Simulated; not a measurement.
Results of a calculation; reference values are marked as such.
Species: Mo4+. Configuration: [Ar] 3d10 4s2 4p5.75 4d2 5s0.25 (fractional occupations, a model configuration). Code: a radial shooting solver on a logarithmic mesh with Libxc functionals. Model: scalar-relativistic Kohn-Sham, OLYP, spin-polarised, spherical densities, point nucleus; open shells are filled with parallel spins first (spin-orbit coupling, left out, can overturn this in heavy ions).

Local quantities along the radius. ELF = 1/(1 + alpha^2) is the electron localisation function; alpha = (tau - tau_W)/tau_unif compares the Pauli kinetic energy density with that of the uniform gas (summed over spins). tau is taken from the large components.

r (bohr),ELF,alpha
0.001365,1.000,0.02149
0.001806,1.000,0.02166
0.00239,1.000,0.02241
0.003162,0.999,0.02393
0.004183,0.999,0.02653
0.005535,0.999,0.03080
0.007324,0.999,0.03787
0.00969,0.998,0.05007
0.01282,0.995,0.07258
0.01696,0.986,0.1181
0.02245,0.954,0.2199
0.0297,0.822,0.4646
0.0393,0.505,0.9892
0.05158,0.310,1.490
0.06825,0.420,1.175
0.0903,0.687,0.6749
0.1195,0.768,0.5492
0.1581,0.556,0.8945
0.2092,0.283,1.593
0.2768,0.508,0.9838
0.3662,0.765,0.5544
0.4845,0.702,0.6511
0.6411,0.266,1.661
0.8482,0.335,1.407
1.122,0.773,0.5426
1.473,0.701,0.6535
1.949,0.317,1.469
2.579,0.092,3.137
3.412,0.048,4.429
4.515,0.021,6.844
5.974,0.002,20.70

On this mesh the ELF has minima near r = 0.052, 0.21, 0.73 bohr, which separate the shells, and maxima near 0.12 (0.77), 0.42 (0.78), 1.3 (0.78).

Run time: the run behind this took 0.22 s of wall time on one thread of Arm Neoverse V2. The host was shared, so the time is rough.
